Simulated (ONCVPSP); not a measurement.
## BLYP ONCV dataset for francium, scalar-relativistic all-electron reference.

```json
{
  "Element": "Fr (Z = 87)",
  "Generator": "ONCVPSP 4.0.1",
  "Type": "optimised norm-conserving Vanderbilt (ONCV)",
  "Functional": "BLYP",
  "Relativity": "scalar-relativistic",
  "Frozen core": "[Xe] 4f14 5d10",
  "Valence charge": "9",
  "Reference configuration": "6s2 6p6 6d0.5 7s0.5",
  "Partial waves": "6s+7s: rc 3.35 bohr, ncon 5, nbas 9, qcut 3.4 1/bohr, 2 projectors; 6p: rc 3.75 bohr, ncon 4, nbas 8, qcut 4.4 1/bohr, 2 projectors, debl 2.1 Ha; 6d: rc 4.00 bohr, ncon 4, nbas 9, qcut 2.1 1/bohr, 2 projectors, debl 0.6 Ha",
  "Local potential": "polynomial inside 2.65 bohr (lpopt 4, dvloc0 0 Ha)",
  "Core correction": "Teter function, parameters optimised by the program"
}
```

All-electron outer shells of the reference configuration (BLYP, scalar-relativistic, ld1.x):

```tsv
shell	level (eV)	outermost node (bohr)	outermost maximum (bohr)
5d	-57.70	0.47	0.90
6s	-28.62	0.88	1.58
6p	-12.33	1.01	1.93
7s	-2.35	2.12	4.47
6d	-0.38	1.29	4.36
```

(1) Estimate the cutoffs (Ha) at which the residual kinetic energy of the hardest occupied pseudo-wave falls to 1 and 0.1 mHa per electron.

(2) What does a ghost test show?

## Answers

(1) 3.4 Ha and 5.1 Ha.

(2) No bound ghost flagged; no localised positive-energy state flagged.

Its largest configuration-test error is +1.5 meV (6s2 6p6 6d0 7s0.5). 2 of 4 tests not solved or not reliable.

Run time: the ONCVPSP run behind this took 9.7 s on one thread (processor not recorded).
